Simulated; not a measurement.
`[CH3][W](=[NH])(=[NH])[Cl]` + `CC(F)[SiH2]N` → `[CH3][W](=[NH])(=[NH])[F]` + `CC(Cl)[SiH2]N`  (redistribution)

Program: an electronic-structure code. Geometries: PBE0-D4/def2-TZVP. ΔE: electronic, gas phase. CCSD(T)/CBS is the MP2 limit (def2-TZVPP, def2-QZVPP) plus CCSD(T) − MP2 in def2-TZVPP, frozen cores. Functionals use def2-TZVPP. Elements past krypton have def2 core potentials. For W outer-core shells are correlated without core-valence functions, which leaves a few kJ/mol of doubt a bond. One conformer a species, not always the lowest.

```
             level  ΔE (kcal/mol)
           PBE0-D4           -6.7
           ωB97X-V           -7.7
           ωB97M-V           -7.6
               PBE           -7.0
    MP2/def2-TZVPP           -4.7
SCS-MP2/def2-QZVPP           -5.3
     MP2/CBS(def2)           -5.2
    CCSD/CBS(def2)           -6.8
```

Q: What does CCSD(T)/CBS give? (An estimate is asked.)

A: Computed: -6.7 kcal/mol. The listed levels differ from it by 0.0, -1.0, -0.9, -0.3, 2.0, 1.4, 1.5, -0.1 kcal/mol.

Largest T1 diagnostic among the species: 0.020.

CCSD(T)/CBS has its own doubt, a few kJ/mol and more with outer-core shells, so smaller differences from it don't rank the levels.

Wall times of runs on species here (10 to 13 atoms): PBE0-D4/def2-TZVPP single point (4 runs), 2.5 to 3.5 s each; CCSD(T)/def2-TZVPP single point (4 runs), 2.8 to 6 min each. They ran on 4 threads of Arm Neoverse V1 or Arm Neoverse V2 (where recorded). Some hosts were shared, so the times are rough. The program was a development build.
